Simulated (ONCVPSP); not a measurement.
# PBE ONCV dataset for rubidium, scalar-relativistic all-electron reference.

The input file (ONCVPSP 4.0.1):

```
# ATOM AND REFERENCE CONFIGURATION
# atsym  z   nc   nv     iexc    psfile
  Rb 37.00    8    1        4      upf
#
#   n    l    f
    1    0    2.00
    2    0    2.00
    2    1    6.00
    3    0    2.00
    3    1    6.00
    3    2   10.00
    4    0    2.00
    4    1    6.00
    5    0    1.00
#
# PSEUDOPOTENTIAL AND OPTIMIZATION
# lmax
    2
#
#   l,   rc,      ep,       ncon, nbas, qcut
    0    4.00    0.00    5   10    1.30
    1    3.90    0.18    4    7    1.80
    2    3.95    0.19    4    8    2.70
#
# LOCAL POTENTIAL
# lloc, lpopt,  rc(5),   dvloc0
    4    4    3.15    4.00
#
# VANDERBILT-KLEINMAN-BYLANDER PROJECTORs
# l, nproj, debl
    0    2    2.10
    1    2    3.20
    2    2    3.90
#
# MODEL CORE CHARGE
# icmod, fcfact, rcfact
    3    4.75    1.80
#
# LOG DERIVATIVE ANALYSIS
# epsh1, epsh2, depsh
   -2.00    5.00    0.02
#
# OUTPUT GRID
# rlmax, drl
    6.00    0.01
#
# TEST CONFIGURATIONS
# ncnf
    2
# nvcnf
#   n    l    f
    1
    5    0    0.50
#
    2
    5    0    0.00
    5    1    1.00
#
```

Command:

```bash
oncvpsp.x < Rb.dat > Rb.out
```

Output (shortened: citation, most of the input echo, consistency checks and plot data are left out):

```
ONCVPSP  (Optimized Norm-Conservinng Vanderbilt PSeudopotential)
scalar-relativistic version 4.0.1

#   n    l    f        energy (Ha)
    1    0    2.00    -5.5248264E+02
    2    0    2.00    -7.3801351E+01
    2    1    6.00    -6.5422763E+01
    3    0    2.00    -1.0951336E+01
    3    1    6.00    -8.2640281E+00
    3    2   10.00    -3.8205859E+00
    4    0    2.00    -1.1720689E+00
    4    1    6.00    -5.8667428E-01
    5    0    1.00    -8.2006474E-02

Reference configufation results
  iterations    26
  all-electron total energy (Ha)   -2.98119643D+03

Begin loop to  construct optimized pseudo wave functions
and semi-local pseudopoentials for all angular momenta

   Wellstate for l =  0  n =  8
     eigenvalue =   2.0180
     asymptotic potential =   2.5180
     half-point radius =  6.3834

Calculating optimized projector #   1

 for l=   0

    Fraction of norm inside rc  0.284185
    Optimizing pswf for qcut=   1.30 a_B^-1,  ecut=   0.84 Ha
    Residual kinetic energy error=  1.99D-03 Ha

    Energy error per electron        Cutoff
         Ha          eV             Ha
         0.01000     0.27211        0.23
         0.00100     0.02721        1.08
         0.00010     0.00272        9.81
         0.00001     0.00027       17.42

Calculating optimized projector #   2

 for l=   0

    Fraction of norm inside rc  0.262858
    Optimizing pswf for qcut=   1.30 a_B^-1,  ecut=   0.84 Ha
    Residual kinetic energy error=  7.45D-01 Ha

    Energy error per electron        Cutoff
         Ha          eV             Ha
         0.01000     0.27211        6.24
         0.00100     0.02721       19.63
         0.00010     0.00272       23.04
         0.00001     0.00027       25.59

   Wellstate for l =  1  n =  6
     eigenvalue =   0.1800
     asymptotic potential =   0.6800
     half-point radius = 12.6812

   Wellstate for l =  1  n =  9
     eigenvalue =   3.3800
     asymptotic potential =   3.8800
     half-point radius =  6.2521

Calculating optimized projector #   1

 for l=   1

    Fraction of norm inside rc  0.174905
    Optimizing pswf for qcut=   1.80 a_B^-1,  ecut=   1.62 Ha
    Residual kinetic energy error=  9.51D-05 Ha

    Energy error per electron        Cutoff
         Ha          eV             Ha
         0.01000     0.27211        0.42
         0.00100     0.02721        1.06
         0.00010     0.00272        1.84
         0.00001     0.00027        8.59

Calculating optimized projector #   2

 for l=   1

    Fraction of norm inside rc  0.196835
    Optimizing pswf for qcut=   1.80 a_B^-1,  ecut=   1.62 Ha
    Residual kinetic energy error=  9.39D-01 Ha

    Energy error per electron        Cutoff
         Ha          eV             Ha
         0.01000     0.27211       13.27
         0.00100     0.02721       15.86
         0.00010     0.00272       23.09
         0.00001     0.00027       36.99

   Wellstate for l =  2  n =  5
     eigenvalue =   0.1900
     asymptotic potential =   0.6900
     half-point radius = 10.3633

   Wellstate for l =  2  n = 10
     eigenvalue =   4.0900
     asymptotic potential =   4.5900
     half-point radius =  6.8944

Calculating optimized projector #   1

 for l=   2

    Fraction of norm inside rc  0.356465
    Optimizing pswf for qcut=   2.70 a_B^-1,  ecut=   3.65 Ha
    Residual kinetic energy error=  8.69D-04 Ha

    Energy error per electron        Cutoff
         Ha          eV             Ha
         0.01000     0.27211        2.59
         0.00100     0.02721        3.94
         0.00010     0.00272       12.83
         0.00001     0.00027       16.21

Calculating optimized projector #   2

 for l=   2

    Fraction of norm inside rc  0.167591
    Optimizing pswf for qcut=   2.70 a_B^-1,  ecut=   3.65 Ha
    Residual kinetic energy error=  2.01D-01 Ha

    Energy error per electron        Cutoff
         Ha          eV             Ha
         0.01000     0.27211        7.65
         0.00100     0.02721       18.02
         0.00010     0.00272       20.77
         0.00001     0.00027       25.28

Construct Vanderbilt / Kleinmman-Bylander projectors

B matrix Hermiticity error, ll=   0
   1   2    2.4108E-05

  Orthonormal projector coefficients  2.6172E+00 -1.4601E+00

B matrix Hermiticity error, ll=   1
   1   2    2.9551E-05

  Orthonormal projector coefficients  9.5307E+00 -2.8074E+00

B matrix Hermiticity error, ll=   2
   1   2    7.1461E-05

  Orthonormal projector coefficients -2.4980E+00  1.9966E+00

Model core correction analysis
  based on d2Exc/dn_idn_j

d2excae - all-electron derivatives

   -3.305254D-02

d2excps - pseudofunction derivatives with no core correction

   -4.174215D-02

rms 2nd derivative error    8.689606E-03

rmatch, rhocmatch    3.5707    0.0160

Teter function model core charge with specified parameters

d2excps - pseudofunction derivatives with core correction

   -2.364820D-02

rms 2nd derivative error    9.404345E-03

Pseudoatom total energy   -0.157731

Diagnostic tests using Vanderbilt-Kleinman-Bylander pseudopotentials
  1 or more projectors used as specified by nproj input data

   l    rcore       rmatch      e in        delta e   norm test  slope test

   0   4.0005129   4.1219772  -0.0820065  -0.0000000   1.0000032   0.9999999
   0   4.0005129   4.1219772   2.0179935   0.0000030   1.0000338   1.0000338

   1   3.9059237   4.0245160   0.1800000   0.0000005   0.9999989   0.9999989
run_diag: lschvkbbe ERROR   2   4   1  60  3.38000000E+00  2.99200000E+00
   1   3.9059237   4.0245160   3.3800000  -0.3880000  28.5808379   6.4746769

   2   3.9529354   4.0729551   0.1900000   0.0000000   0.9998891   0.9998891
run_diag: lschvkbbe ERROR   2   6   2  60  4.09000000E+00  4.54900000E+00
   2   3.9529354   4.0729551   4.0900000   0.4590000   2.9788895   8.9728111

 Testing for bound ghosts
   n   l    E NL Schr. Eq   E Basis Diag.   E Cutoff

   1   0       -0.082007       -0.080401     27.83

   2   1       -0.027621       -0.016588     14.48

 Testing for highly-localized positive-energy ghosts
       l    <radius>/rc     E Basis Diag.   E Cutoff

       0        0.692933        7.537216     27.83  WARNING - GHOST(+)

       1        0.959460        7.900111     14.48  WARNING - GHOST(+)

       1        0.765983       10.488418     14.48  WARNING - GHOST(+)

       1        0.870430       16.167675     14.48  WARNING - GHOST(+)

Test configuration 0

   n   l     f        eae           eps        diff
   1   0  2.0000 -552.48263653
   2   0  2.0000  -73.80135132
   2   1  6.0000  -65.42276314
   3   0  2.0000  -10.95133622
   3   1  6.0000   -8.26402806
   3   2 10.0000   -3.82058588
   4   0  2.0000   -1.17206890
   4   1  6.0000   -0.58667428
   5   0  1.0000   -0.08200647   -0.08200652   -4.09D-08

    Total energies and differences
      AE_ref= -2.98119643D+03  AE_tst= -2.98119643D+03  dif=  0.00D+00
      PS_ref= -1.57731108D-01  PS_tst= -1.57731108D-01  dif= -5.55D-17
      PSP excitation error=  5.55D-17

Test configuration 1

   n   l     f        eae           eps        diff
   1   0  2.0000 -552.58119750
   2   0  2.0000  -73.89984079
   2   1  6.0000  -65.52125044
   3   0  2.0000  -11.04976564
   3   1  6.0000   -8.36244902
   3   2 10.0000   -3.91899164
   4   0  2.0000   -1.26989415
   4   1  6.0000   -0.68387366
   5   0  0.5000   -0.15144507   -0.15647718   -5.03D-03

    Total energies and differences
      AE_ref= -2.98119643D+03  AE_tst= -2.98113843D+03  dif=  5.80D-02
      PS_ref= -1.57731108D-01  PS_tst= -9.84962251D-02  dif=  5.92D-02
      PSP excitation error= -1.23D-03

Test configuration 2

psatom: WARNING lschvkbb convergence error n,l,iter=   2   1   2
ea(ii),et,emin,emax -1.321578E-01 -1.453735E-01 -1.453735E-01 -1.453735E-01
run_config: WARNING for fully non-local PS atom, stg. 2
 WARNING no output for configuration 3
```

The run took about 4.3 s on one core of a shared server CPU.
